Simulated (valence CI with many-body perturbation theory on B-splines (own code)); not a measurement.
# E1 transitions of Rn LXXX

Level of theory: relativistic CI+MBPT: five valence electrons over a frozen Dirac-Fock core [He], a basis of 11 s, 11 p, 10 d, 8 f, 5 g, 2 h functions for each j, with the one-electron correlation potential Σ1, the two-electron term Σ2, the three-electron term Σ3, Breit, model QED; selected CI, second order for the rest, scaled by the run's own slope (own B-spline code, finite nucleus).

No measured spectrum was set against this ion. As an estimate, large intervals hold to a few tenths of a per cent, small ones and those within an open d or f shell to about a per cent. Among the levels kept, up to 7900 cm⁻¹ of a level comes from second order outside the variational space, and about a tenth of that is noise between levels of different J, which matters for small intervals.

Lines 101 to 150 of 600 in falling wavelength, among levels below 19577 eV, chosen from the strongest by gf and those to the six lowest levels. Wavelengths and rates use the calculated energies. Electric multipoles are in the length gauge, E1 and E2 with the static RPA response of the core. Weak lines are less certain than strong ones. Lines between different terms over intervals too small for the method are left out, as are lines whose strength nearly cancels. The highest levels of a list are the least certain.

Levels are named by their leading jj configuration (3d3/2^4 stands for four electrons in 3d with j = 3/2), which in mixed levels can hold well under half, so a name can repeat and another be missing. Letters in brackets count levels of one name in rising energy.

```
λ vac (Å)                               Upper                               Lower   A (s⁻¹)  log gf  Branch %
    12.90  (2s 2p1/2 2p3/2^2 3d3/2) J=3/2 [c]  (2s 2p1/2 2p3/2^2 3p1/2) J=1/2 [a]  4.01e+12   -0.40       0.7
    12.88      (2s 2p1/2^2 2p3/2 3d3/2) J=7/2      (2s 2p1/2^2 2p3/2 3p1/2) J=5/2  4.42e+12   -0.06       4.4
    12.87  (2s 2p1/2^2 2p3/2 3p3/2) J=5/2 [b]     (2s 2p1/2^2 2p3/2 3s) J=3/2 [b]  5.93e+12   -0.05       1.3
    12.87  (2s 2p1/2 2p3/2^2 3p3/2) J=5/2 [c]     (2s 2p1/2 2p3/2^2 3s) J=3/2 [b]  2.11e+12   -0.50       0.3
    12.86  (2s 2p1/2 2p3/2^2 3d3/2) J=5/2 [c]  (2s 2p1/2 2p3/2^2 3p1/2) J=3/2 [b]  3.35e+12   -0.30       0.8
    12.85          (2s^2 2p3/2^2 3d3/2) J=1/2          (2s^2 2p3/2^2 3p1/2) J=3/2  4.49e+12   -0.65       0.1
    12.85  (2s 2p1/2 2p3/2^2 3d3/2) J=1/2 [b]  (2s 2p1/2 2p3/2^2 3p1/2) J=1/2 [b]  3.46e+12   -0.77       0.5
    12.85  (2s 2p1/2 2p3/2^2 3d3/2) J=7/2 [a]  (2s 2p1/2 2p3/2^2 3p1/2) J=5/2 [a]  4.11e+12   -0.09       0.3
    12.85      (2s 2p1/2 2p3/2^2 3d3/2) J=9/2      (2s 2p1/2 2p3/2^2 3p1/2) J=7/2  4.46e+12    0.04      12.8
    12.84  (2s 2p1/2 2p3/2^2 3d3/2) J=3/2 [a]  (2s 2p1/2 2p3/2^2 3p1/2) J=3/2 [a]  3.63e+12   -0.44       0.9
    12.84      (2s^2 2p1/2 2p3/2 3d3/2) J=7/2      (2s^2 2p1/2 2p3/2 3p1/2) J=5/2  4.49e+12   -0.05       4.4
    12.84       (2p1/2^2 2p3/2^2 3p3/2) J=7/2          (2p1/2^2 2p3/2^2 3s) J=5/2  6.28e+12    0.09       0.9
    12.84  (2s 2p1/2 2p3/2^2 3p3/2) J=1/2 [b]     (2s 2p1/2 2p3/2^2 3s) J=1/2 [b]  2.52e+12   -0.90       2.2
    12.84       (2p1/2^2 2p3/2^2 3p3/2) J=5/2          (2p1/2^2 2p3/2^2 3s) J=5/2  3.29e+12   -0.31       0.4
    12.84  (2s 2p1/2 2p3/2^2 3d3/2) J=3/2 [d]  (2s 2p1/2 2p3/2^2 3p1/2) J=3/2 [b]  1.88e+12   -0.73       0.3
    12.83  (2s^2 2p1/2 2p3/2 3p3/2) J=1/2 [a]         (2s^2 2p1/2 2p3/2 3s) J=1/2  4.30e+12   -0.67      32.0
    12.83  (2s 2p1/2^2 2p3/2 3d3/2) J=1/2 [a]  (2s 2p1/2^2 2p3/2 3p1/2) J=3/2 [a]  4.67e+12   -0.64       1.6
    12.83  (2s 2p1/2 2p3/2^2 3p3/2) J=5/2 [d]     (2s 2p1/2 2p3/2^2 3s) J=5/2 [c]  1.49e+12   -0.66       0.9
    12.83  (2s^2 2p1/2 2p3/2 3d3/2) J=3/2 [a]      (2s^2 2p1/2 2p3/2 3p1/2) J=1/2  2.50e+12   -0.61       0.2
    12.83  (2s 2p1/2 2p3/2^2 3d3/2) J=1/2 [a]  (2s 2p1/2 2p3/2^2 3p1/2) J=3/2 [a]  4.63e+12   -0.64       0.7
    12.82  (2s 2p1/2 2p3/2^2 3p3/2) J=3/2 [d]     (2s 2p1/2 2p3/2^2 3s) J=3/2 [d]  1.85e+12   -0.74       0.5
    12.81  (2s 2p1/2 2p3/2^2 3p3/2) J=3/2 [b]     (2s 2p1/2 2p3/2^2 3s) J=5/2 [b]  4.56e+12   -0.35       0.5
    12.80  (2s 2p1/2 2p3/2^2 3d3/2) J=3/2 [d]  (2s 2p1/2 2p3/2^2 3p1/2) J=1/2 [b]  1.97e+12   -0.71       0.3
    12.80  (2s 2p1/2 2p3/2^2 3d3/2) J=5/2 [d]  (2s 2p1/2 2p3/2^2 3p1/2) J=3/2 [c]  4.00e+12   -0.23       1.4
    12.79  (2s 2p1/2 2p3/2^2 3d3/2) J=5/2 [a]  (2s 2p1/2 2p3/2^2 3p1/2) J=3/2 [a]  2.04e+12   -0.52       0.3
    12.78      (2s^2 2p1/2 2p3/2 3p3/2) J=7/2         (2s^2 2p1/2 2p3/2 3s) J=5/2  6.68e+12    0.12      50.9
    12.77          (2s^2 2p3/2^2 3p3/2) J=7/2             (2s^2 2p3/2^2 3s) J=5/2  6.81e+12    0.12      34.9
    12.77  (2s 2p1/2 2p3/2^2 3p3/2) J=7/2 [a]     (2s 2p1/2 2p3/2^2 3s) J=5/2 [a]  6.15e+12    0.08       8.3
    12.76  (2s 2p1/2^2 2p3/2 3d3/2) J=1/2 [b]      (2s 2p1/2^2 2p3/2 3p1/2) J=1/2  4.04e+12   -0.71       0.7
    12.76  (2s^2 2p1/2 2p3/2 3p3/2) J=3/2 [a]         (2s^2 2p1/2 2p3/2 3s) J=1/2  1.84e+12   -0.74      13.8
    12.76          (2s^2 2p3/2^2 3p3/2) J=5/2             (2s^2 2p3/2^2 3s) J=5/2  3.57e+12   -0.28      17.2
    12.73  (2s^2 2p1/2 2p3/2 3p3/2) J=5/2 [a]     (2s^2 2p1/2 2p3/2 3s) J=3/2 [a]  6.69e+12   -0.01      58.0
    12.71  (2s^2 2p1/2 2p3/2 3d3/2) J=1/2 [a]      (2s^2 2p1/2 2p3/2 3p1/2) J=1/2  4.09e+12   -0.70       0.7
    12.70  (2s 2p1/2^2 2p3/2 3p3/2) J=5/2 [a]     (2s 2p1/2^2 2p3/2 3s) J=3/2 [a]  2.72e+12   -0.40       0.5
    12.70  (2s 2p1/2 2p3/2^2 3p3/2) J=5/2 [d]     (2s 2p1/2 2p3/2^2 3s) J=3/2 [c]  4.45e+12   -0.19       2.7
    12.70  (2s 2p1/2 2p3/2^2 3p3/2) J=3/2 [d]     (2s 2p1/2 2p3/2^2 3s) J=1/2 [b]  2.79e+12   -0.57       0.8
    12.68      (2s 2p1/2 2p3/2^2 3p3/2) J=9/2         (2s 2p1/2 2p3/2^2 3s) J=7/2  5.88e+12    0.15      26.5
    12.68  (2s 2p1/2 2p3/2^2 3p3/2) J=3/2 [c]     (2s 2p1/2 2p3/2^2 3s) J=1/2 [a]  6.25e+12   -0.22       1.8
    12.67  (2s 2p1/2 2p3/2^2 3d3/2) J=7/2 [b]      (2s 2p1/2 2p3/2^2 3p1/2) J=7/2  2.53e+12   -0.31       0.1
    12.67  (2s 2p1/2 2p3/2^2 3p3/2) J=5/2 [a]     (2s 2p1/2 2p3/2^2 3s) J=5/2 [a]  3.68e+12   -0.27       0.9
    12.67      (2s 2p1/2^2 2p3/2 3p3/2) J=7/2         (2s 2p1/2^2 2p3/2 3s) J=5/2  6.28e+12    0.08       5.6
    12.67  (2s 2p1/2 2p3/2^2 3p3/2) J=7/2 [b]         (2s 2p1/2 2p3/2^2 3s) J=7/2  3.72e+12   -0.15       1.2
    12.65  (2s 2p1/2 2p3/2^2 3p3/2) J=5/2 [e]     (2s 2p1/2 2p3/2^2 3s) J=5/2 [c]  1.15e+12   -0.78       0.7
    12.64  (2s 2p1/2^2 2p3/2 3p3/2) J=1/2 [a]     (2s 2p1/2^2 2p3/2 3s) J=3/2 [a]  5.77e+12   -0.56       0.7
    12.63  (2s 2p1/2 2p3/2^2 3p3/2) J=3/2 [e]     (2s 2p1/2 2p3/2^2 3s) J=3/2 [d]  1.51e+12   -0.84       0.3
    12.61  (2s^2 2p1/2 2p3/2 3d3/2) J=5/2 [b]      (2s^2 2p1/2 2p3/2 3p1/2) J=5/2  1.61e+12   -0.64       0.0
    12.61  (2s 2p1/2 2p3/2^2 3p3/2) J=3/2 [a]     (2s 2p1/2 2p3/2^2 3s) J=3/2 [a]  3.50e+12   -0.48       0.4
    12.60  (2s 2p1/2 2p3/2^2 3d3/2) J=5/2 [b]      (2s 2p1/2 2p3/2^2 3p1/2) J=7/2  1.19e+12   -0.77       0.0
    12.60      (2s^2 2p3/2^2 3p3/2) J=3/2 [b]             (2s^2 2p3/2^2 3s) J=1/2  6.15e+12   -0.23      29.8
    12.60  (2s 2p1/2 2p3/2^2 3d3/2) J=3/2 [e]  (2s 2p1/2 2p3/2^2 3p1/2) J=3/2 [c]  1.26e+12   -0.92       0.0
```

Timing: a run of the calculation behind this took 2.1 min of wall time on one thread of Arm Neoverse V2. The host was shared with other jobs.
